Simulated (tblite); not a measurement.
C₆H₄Cl, charge +1, singlet, geometry from GFN2-xTB (a state made from the parent by changing its charge); GFN1-xTB with ALPB(water) (tblite).

Here is a job for tblite.
```
$ tblite run mol.xyz --method gfn1 --charge 1 --spin 0 --alpb water --json tblite.json --no-restart

# file mol.xyz
11

Cl    -1.22167128     1.77223728     0.10830500
C     -0.25178011     0.36524890     0.02232110
C     -0.85837740    -0.89049302    -0.03048116
C     -0.08756851    -2.07023416    -0.10188757
C      1.18677349    -1.72161223    -0.10521120
C      1.96700850    -0.65620599    -0.06473070
C      1.13864225     0.48392226     0.00563480
H     -1.93418847    -1.00303603    -0.01860456
H     -0.53489595    -3.04929720    -0.14347240
H      3.04194601    -0.58759570    -0.07878547
H      1.62736082     1.44814055     0.04580580
```

Q: What does tblite print? Leave out banner, timings and long lists.

A: 
```
xTB calculator
 | screened Coulomb repulsion
 | Coulomb electrostatics
 |  * isotropic Klopman-Ohno-Mataga-Nishimoto electrostatics
 |  * onsite third-order electrostatics
 | DFT-D3(BJ) dispersion correction
 | Interactions (3)
 | [1] alpb/gbsa reaction field model
 | [2] cds contribution to solvation
 | [3] empirical free energy shift and standard state/solvent correction

halogen bonding energy    0.0000000000000E+00 Eh
repulsion energy          2.9845536729338E-01 Eh
dispersion energy        -5.1606447821222E-03 Eh
interaction energy       -3.8225756786881E-04 Eh
number of electrons       3.4000000000000E+01 e
integral cutoff           1.9731147476801E+01 bohr

------------------------------------------------------------
  cycle        total energy    energy error   density error
------------------------------------------------------------
      1     -18.54931677336  -1.8842229E+01   6.4158207E-01
      2     -18.56707166175  -1.7754888E-02   3.7738188E-01
      3     -18.55213580935   1.4935852E-02   1.0535422E-01
      4     -18.57145617190  -1.9320363E-02   3.5631513E-03
      5     -18.57148510631  -2.8934408E-05   1.5214949E-03
      6     -18.57148684073  -1.7344260E-06   3.5718097E-04
      7     -18.57148703204  -1.9131001E-07   1.0493496E-04
      8     -18.57148704678  -1.4736909E-08   2.3579090E-05
      9     -18.57148704755  -7.7219298E-10   2.0978399E-05
     10     -18.57148704801  -4.5958970E-10   2.7848186E-06
------------------------------------------------------------

electronic energy        -1.8864399512956E+01 Eh
total energy             -1.8571487048013E+01 Eh

Post processing:
 | Mayer-Wiberg bond orders

[Info] JSON dump of results written to 'tblite.json'
```
